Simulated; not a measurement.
The numbers below are computed, except where a source is named.
The thallium ion Tl3+, configuration [Kr] 4d10 4f14 5s1.75 5p6 5d10 6d0.25 (fractional occupations, a model configuration). Code: a radial shooting solver on a logarithmic mesh with Libxc functionals. Model: scalar-relativistic Kohn-Sham, RPBE, spin-unpolarised, spherical densities, finite nucleus; Fermi nuclear charge, rms radius 5.4759 fm.

Local quantities along the radius. ELF = 1/(1 + alpha^2) is the electron localisation function; alpha = (tau - tau_W)/tau_unif compares the Pauli kinetic energy density with that of the uniform gas; s = |grad rho|/(2 (3 pi^2)^(1/3) rho^(4/3)) is the reduced gradient; -r V(r) is the screened charge that the Kohn-Sham potential presents (atomic units). tau is taken from the large components.

r (bohr),ELF,alpha,s,-r V(r)
0.0007292,1.000,0.02110,1.073,80.68
0.0009963,0.999,0.02254,0.9072,80.53
0.001361,0.999,0.02489,0.7849,80.33
0.001874,0.999,0.02880,0.6968,80.05
0.002561,0.999,0.03508,0.6414,79.68
0.003498,0.998,0.04584,0.6123,79.18
0.004779,0.996,0.06560,0.6078,78.51
0.006581,0.989,0.1068,0.6286,77.59
0.008991,0.962,0.1978,0.6723,76.42
0.01228,0.849,0.4210,0.7231,74.90
0.01692,0.533,0.9356,0.7072,72.88
0.02311,0.334,1.413,0.5061,70.38
0.03157,0.478,1.045,0.2965,67.33
0.04348,0.719,0.6254,0.3205,63.48
0.0594,0.678,0.6894,0.4488,58.93
0.08115,0.381,1.275,0.4236,53.57
0.1109,0.480,1.040,0.2115,47.58
0.1527,0.715,0.6317,0.3358,40.87
0.2086,0.418,1.181,0.4915,33.91
0.2849,0.398,1.229,0.1680,26.94
0.3924,0.718,0.6264,0.2997,20.20
0.5361,0.508,0.9836,0.5637,14.64
0.7323,0.328,1.430,0.4324,10.38
1.009,0.662,0.7153,0.4214,7.289
1.378,0.596,0.8225,0.7246,5.280
1.882,0.278,1.611,1.307,4.175
2.572,0.035,5.225,2.494,3.666
3.541,0.003,18.18,2.664,3.547
4.838,0.004,15.72,3.311,3.356
6.609,0.001,35.47,8.963,3.307
9.102,0.000,253.8,38.22,3.114

On this mesh the ELF has minima near r = 0.023, 0.095, 0.24, 0.63 bohr, which separate the shells, and maxima near 0.051 (0.74), 0.15 (0.71), 0.39 (0.72), 1.2 (0.68).

Run time: the run behind this took 0.15 s of wall time on one thread of Arm Neoverse V2. The host was shared with other jobs, which can slow a run.
